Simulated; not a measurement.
Name a neutral molecule of C, N, O, Si and H with LUMO energy (PBE0/def2-TZVPP) between -0.15 and 0.15 eV and HOMO energy (PBE0/def2-TZVPP) between -6.25 and -5.95 eV (PBE0-D4/def2-TZVP geometry).

`N[Si]1(O)C[SiH2]1` (0.06 eV, -6.11 eV); `NC1=C[SiH2]O1` (0.05 eV, -6.09 eV). Other molecules can fit too; these were computed, each in one conformer that needn't be the lowest.

Wall time of a run on species here: PBE0-D4/def2-TZVP vibrational analysis, 2.3 min. It ran on 4 threads of virtual AMD Turin. Shared host; development build.
